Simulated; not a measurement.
The hassium ion Hs2+, [Rn] 5f14 6d5 7s1. Method: non-relativistic Kohn-Sham, PBE, spin-polarised, spherical densities, point nucleus; computed with a radial shooting solver on a logarithmic mesh with Libxc functionals. Every spin shell is full or empty, so the densities are truly spherical. Functionals are evaluated on that one density, not self-consistently. Rank these orbital-free kinetic functionals by their error against the exact value of the orbitals, and give that value: Thomas-Fermi, von Weizsacker, TF + vW, TF + vW/9, TF + vW/5, APBEK, LKT, DePristo-Kress.

Answer. Exact: 37552.0 hartree. From best to worst, with 100 (|E| - |E exact|)/|E exact| (equal figures are ties): APBEK +0.06, DePristo-Kress -0.19, TF + vW/9 -0.62, TF + vW/5 +2.22, Thomas-Fermi -4.18, LKT +14.23, TF + vW +27.81, von Weizsacker -68.01.

Time and hardware: the calculation behind this needed 0.4 s of wall time on one thread (processor not recorded).
